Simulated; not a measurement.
A set of 12 reactions (ligand exchange), with CCSD(T)/CBS values in kJ/mol:

```tsv
reaction	ΔE
`CN([SiH3])CF` + `OB(Cl)CF` → `FCB(Cl)O[SiH3]` + `CNCF`	-59.4
`BC=C` + `N=CO` → `BN=CO` + `C=C`	-79.5
`C[Si](C)(Cl)C#N` + H₂S → `C[Si](C)(S)Cl` + `C#N`	-20.7
`SC[NH][GeH3]` + `N[SiH2][SiH3]` → `[SiH3][SiH2][NH][GeH3]` + `NCS`	1.2
`CBB([SiH3])Cl` + `[SiH3]N[SiH3]` → `CBN([SiH3])[SiH3]` + `[SiH3]BCl`	-124.9
`[SiH3][CH2][GaH2]` + `BN[SiH3]` → `BN([SiH3])[SiH3]` + `[CH3][GaH2]`	-29.7
`[CH3][Al]([CH3])[BH][SiH3]` + `CN[SiH3]` → `CN([SiH3])B[SiH3]` + `[CH3][AlH][CH3]`	-164.3
`FC[SiH2]F` + `O=CO` → `O=CO[SiH2]F` + `CF`	-115.7
`[SiH3]N[SiH2][SiH2]Cl` + `N[SiH](Cl)Cl` → `[SiH3]N[SiH](Cl)Cl` + `N[SiH2][SiH2]Cl`	-0.5
`[AlH2][SiH2][SiH2][SiH3]` + NH₃ → `N[SiH3]` + `[AlH2][SiH2][SiH3]`	-21.7
`[AlH2][SiH2]Cl` + `C[NH][AlH2]` → `C[N]([AlH2])[AlH2]` + `[SiH3]Cl`	-87.4
`[AlH2][SiH2]Cl` + `O[SiH2]S` → `O[SiH2]S[SiH2]Cl` + `[AlH3]`	-68.2
```

Gas-phase electronic energies from the program, PBE0-D4/def2-TZVP geometries. CCSD(T)/CBS adds triple-zeta CCSD(T) − MP2 to the extrapolated MP2 energy (def2 sets, frozen cores). This one scheme is used for every species. DFT in def2-TZVPP. B3LYP here is the variant with VWN-RPA as its local correlation; programs differ in this. For Ga, Ge outer-core shells are correlated without core-valence functions, which leaves a few kJ/mol of doubt a bond. Scalar relativity is left out up to krypton. One conformer a species, not always the lowest. Close contacts that the SMILES don't draw, and that count in the energies: H···Al 2.01 Å in `[AlH2][SiH2][SiH2][SiH3]`.

**Question.** Give the mean, mean absolute and largest difference (level minus CCSD(T)/CBS, kJ/mol) for: PBE-D4, PBE0-D4, B3LYP-D4, ωB97X-V, ωB97M-V, B2PLYP, PBE, r2SCAN, HF/def2-TZVPP, MP2/def2-TZVPP, CCSD(T)/def2-TZVPP, HF/def2-QZVPP, SCS-MP2/def2-QZVPP, MP2/CBS(def2). (An estimate is asked.)

**Answer.** Computed: 
```json
{"level": "PBE-D4", "mean": "7.7", "mean absolute": "10.5", "largest": "24.3"}
{"level": "PBE0-D4", "mean": "5.6", "mean absolute": "7.3", "largest": "17.1"}
{"level": "B3LYP-D4", "mean": "0.1", "mean absolute": "2.9", "largest": "-10.8"}
{"level": "ωB97X-V", "mean": "1.4", "mean absolute": "2.2", "largest": "5.9"}
{"level": "ωB97M-V", "mean": "-0.8", "mean absolute": "2.6", "largest": "5.8"}
{"level": "B2PLYP", "mean": "-1.2", "mean absolute": "3.3", "largest": "-14.1"}
{"level": "PBE", "mean": "8.7", "mean absolute": "11.4", "largest": "21.1"}
{"level": "r2SCAN", "mean": "2.5", "mean absolute": "4.2", "largest": "-10.5"}
{"level": "HF/def2-TZVPP", "mean": "-3.9", "mean absolute": "11.6", "largest": "-47.7"}
{"level": "MP2/def2-TZVPP", "mean": "-4.3", "mean absolute": "5.0", "largest": "-12.4"}
{"level": "CCSD(T)/def2-TZVPP", "mean": "-0.1", "mean absolute": "1.7", "largest": "4.1"}
{"level": "HF/def2-QZVPP", "mean": "-4.4", "mean absolute": "12.0", "largest": "-49.0"}
{"level": "SCS-MP2/def2-QZVPP", "mean": "-4.2", "mean absolute": "4.9", "largest": "-15.9"}
{"level": "MP2/CBS(def2)", "mean": "-4.1", "mean absolute": "4.5", "largest": "-13.6"}
```

The largest T1 diagnostic in the set is 0.016, for `O=CO` (customary mark 0.02).

CCSD(T)/CBS is a level of theory with its own doubt, and the functionals carry their triple-zeta basis error, so these figures describe this set and don't rank the functionals.

Wall-clock times of runs on species here (3 to 15 atoms): PBE-D4/def2-TZVPP single point (47 runs), 0.2 to 7 s each on 2 to 4 threads, plus one NVIDIA H100 GPU for one of the runs; B3LYP-D4/def2-TZVPP single point (47 runs), 0.25 to 14 s each on 2 to 4 threads, plus one NVIDIA H100 GPU for one of the runs; wB97X-V/def2-TZVPP single point (47 runs), 0.45 to 16 s each on 2 to 4 threads, plus one NVIDIA H100 GPU for one of the runs; CCSD(T)/def2-QZVPP single point (13 runs), 3.6 s to 9.2 min each on 2 to 4 threads, plus one NVIDIA H100 GPU for 4 of the runs; PBE0-D4/def2-TZVP relaxation (47 runs), 0.6 s to 1.7 min each on 2 to 4 threads, plus one NVIDIA H100 GPU for 2 of the runs; PBE0-D4/def2-TZVP vibrational analysis (39 runs), 2.9 s to 4.1 min each on 2 to 4 threads, plus one NVIDIA H100 GPU for one of the runs. They ran on various AMD EPYC, Arm Neoverse and Intel Xeon processors (where recorded). Some hosts and some GPUs were shared, so the times are rough. The program was a development build.
